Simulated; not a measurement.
`C[SiH2][GaH2]`. Charge 0, multiplicity 1.

Cartesian coordinates in Å:
```
C 0.449 -1.542 -0.223
Si 0.525 0.321 -0.464
Ga -1.129 1.559 0.783
H 1.219 -2.044 -0.812
H -0.524 -1.933 -0.530
H 0.597 -1.803 0.827
H 0.364 0.645 -1.914
H 1.880 0.820 -0.077
H -2.179 0.846 1.720
H -1.202 3.130 0.691
```

**Question.** What are the harmonic wavenumbers in cm⁻¹ at PBE0-D4/def2-TZVP (finite differences of forces, unscaled)? (Estimate.)

**Answer.** The calculation gave: 51, 126, 155, 315, 332, 394, 536, 631, 673, 712, 753, 880, 889, 926, 1276, 1451, 1453, 1935, 1944, 2179, 2182, 3052, 3138, 3138.

**Question.** Is this a minimum?

**Answer.** Yes, all 24 modes are real.

**Question.** Give the ideal-gas thermochemistry at 298.15 K and 1 bar (rigid rotor, harmonic oscillator; point group Cs, symmetry number 1).

**Answer.** Zero-point energy 174.2 kJ/mol; H(298) − E = 194.9 kJ/mol; entropy 345.6 J/(mol·K), of which translation 168.2, rotation 109.2, vibration 68.1; G(298) − E = 91.8 kJ/mol. Modes under 100 cm⁻¹ are hindered rotations or soft bends, so the harmonic entropy is rough.

Wall times of runs on this molecule (10 atoms): PBE0-D4/def2-TZVP relaxation, 2.5 min; PBE0-D4/def2-TZVP vibrational analysis, 3 min. They ran on 2 threads of Arm Neoverse V1. The hosts were shared with other jobs. The program was a development build.
